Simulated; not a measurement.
Question: The roentgenium ion Rg11+ is in [Rn] 5f14. Method: scalar-relativistic Kohn-Sham, PBEsol, spin-polarised, spherical densities, finite nucleus; Fermi nuclear charge, rms radius of each element as measured or else 0.836 A^(1/3) + 0.57 fm; computed with a radial shooting solver on a logarithmic mesh with Libxc functionals. Open shells are filled with parallel spins first. One electron is removed from 6p, 6s, 5f, 5d in turn, with full relaxation. Which removal costs least, and what does each cost?

Answer: 6p 226.71 eV; 5f 245.79 eV; 6s 303.60 eV; 5d 441.06 eV. The 6p electron leaves first.

Cost: 5 timed runs behind this took 0.31 to 0.32 s of wall time each (median 0.32 s), on one thread (processor not recorded).
